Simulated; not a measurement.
Question: Name a neutral molecule of B, C, Cl, N, Si and H with size of the dipole moment (PBE/def2-TZVPP) between 1.30 and 1.60 D and LUMO energy (B3LYP/def2-TZVPP) between -1.25 and -0.95 eV (PBE0-D4/def2-TZVP geometry).

Answer: `BN([SiH2]Cl)c1ccccc1` (1.47 D, -0.98 eV). Other molecules can fit too; these were computed, each in one conformer that needn't be the lowest.

B3LYP here is the variant with VWN-RPA as its local correlation; programs differ in this.

Wall-clock time of a run on this molecule: PBE0-D4/def2-TZVP relaxation, 29 s. It ran on one NVIDIA H100 GPU, with 4 threads of AMD EPYC 7R13. Shared host and GPU; development build.
